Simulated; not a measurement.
Reactions of CH₄AlFS, SMILES `[F][AlH][CH2]S`.

Isolated molecules relaxed with PBE0-D4/def2-TZVP; ΔE leaves out vibrations. CBS: MP2 limit from def2 TZ/QZ plus the TZ coupled-cluster correction, frozen cores. This one scheme is used for every species. Functionals use def2-TZVPP. B3LYP here is the variant with VWN-RPA as its local correlation; programs differ in this. One conformer a species, not always the lowest. Close contacts that the SMILES don't draw, and that count in the energies: S···Al 2.50 Å in `[CH3][AlH][CH2]S`.

```
                                                                       reaction  CCSD(T)/CBS(def2) (kJ/mol)
                            `[F][AlH][CH2]S` + `CCl` → `[F][AlH][CH2]CCl` + H₂S                           ?
                               `[F][AlH][CH2]S` + `FCS` → `FCSCS` + `[F][AlH2]`                          34
`[F][AlH][CH2]S` + `[CH3][AlH][N]=C=O` → `O=C=[N][AlH][F]` + `[CH3][AlH][CH2]S`                         -16
                         `[F][AlH][CH2]S` + `N=C=O` → `O=C=[N][AlH][F]` + CH₃SH                        -151
```

**Question.** Fill in the missing values. (An estimate is asked.)

**Answer.** The program gave: `[F][AlH][CH2]S` + `CCl` → `[F][AlH][CH2]CCl` + H₂S: -19.5 kJ/mol.

Largest T1 diagnostic: 0.018, for `N=C=O`.

Wall-clock times of runs on species here (3 to 11 atoms): PBE0-D4/def2-TZVPP single point (12 runs), 0.25 to 5 s each; PBE0-D4/def2-TZVP vibrational analysis (12 runs), 2.9 s to 3.6 min each. They ran on 2 to 4 threads of various AMD EPYC, Arm Neoverse and Intel Xeon processors (where recorded). Some hosts were shared with other jobs. The program was a development build.
